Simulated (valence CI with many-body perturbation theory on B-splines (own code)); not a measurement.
Bh LXIX: one-electron terms

Method: relativistic CI+MBPT: three valence electrons over a frozen Dirac-Fock core [Kr], radial functions for each j: 9 s, 9 p, 10 d, 8 f, 5 g, 3 h, 1 i, with the one-electron correlation potential Σ1, the two-electron term Σ2, the three-electron term Σ3, Breit, model QED; selected CI, second order for the rest (own B-spline code, finite nucleus).

No measured spectrum was set against this ion. As an estimate, large intervals hold to a few tenths of a per cent, small ones and those within an open d or f shell to about a per cent. The list stops below the first excitations out of the core. Only levels of the ground parity were solved; by the run's estimate the other parity begins above the list, which can be wrong where configurations are misplaced.

These are the spectroscopic orbitals of the CI (the correlating ones are not listed), shaped by the core and the other valence electrons. h is the expectation value of the core's Dirac-Fock operator, without the valence repulsion; Σ1 is computed up to l = 3 at one energy for each symmetry, that of its lowest orbital but kept below the first core excitation, so for empty shells it is not the orbital's own correlation shift; Breit and QED include the response of the core.

```tsv
Orbital	h (hartree)	Σ1 (cm⁻¹)	Breit (cm⁻¹)	QED (cm⁻¹)	⟨r⟩ (bohr)
5s1/2	-136.77	-14284	30536	21829	0.3964
6s1/2	-89.825	-5765	15935	11711	0.6028
7s1/2	-63.54	-3039	9232	6973	0.8529
5p1/2	-133.03	-15234	46511	4302	0.3944
6p1/2	-87.785	-6332	24862	2346	0.6036
7p1/2	-62.307	-3379	14328	1409	0.8567
5p3/2	-121.25	-11094	20918	4709	0.4352
6p3/2	-81.403	-4944	11573	2637	0.6524
7p3/2	-58.46	-2729	8211	1611	0.9143
4d3/2	-190.18	-27039	43375	-2396	0.2437
5d3/2	-115.8	-13670	19747	-822	0.4258
6d3/2	-78.408	-6393	10893	-418	0.6496
4d5/2	-185.32	-24838	27663	-179	0.2516
5d5/2	-113.53	-13167	12836	153	0.4353
6d5/2	-77.148	-6083	7169	116	0.6611
4f5/2	-172.87	-51059	17712	-3018	0.2242
5f5/2	-108.03	-13565	7923	-1198	0.4142
4f7/2	-171.32	-40943	7690	-1908	0.2277
5f7/2	-107.27	-12435	3502	-686	0.4180
5g7/2	-103.13		609	-635	0.3789
5g9/2	-102.82		-722	-394	0.3810
```

Among the shells of the start configuration 4d3, Σ1 is largest in size for 4d3/2, where it is 0.065 % of h.

Lowest root of each symmetry, sizes in configuration state functions:

```
  J  Parity  Roots  Reference  Variational  Second order  Change by selected CI (cm⁻¹)  Change by second order (cm⁻¹)
1/2    even      2         37         3328          5143                         -3433                             -2
3/2    even      3         66         5520          9885                         -3780                             -1
5/2    even      3         80         6621         13032                         -2666                             -2
7/2    even      2         77         6685         14057                         -3289                             -4
9/2    even      2         66         6413         12752                         -3223                             -2
```

The run behind this needed 45 s on one thread of Arm Neoverse V2. The host was shared with other jobs.
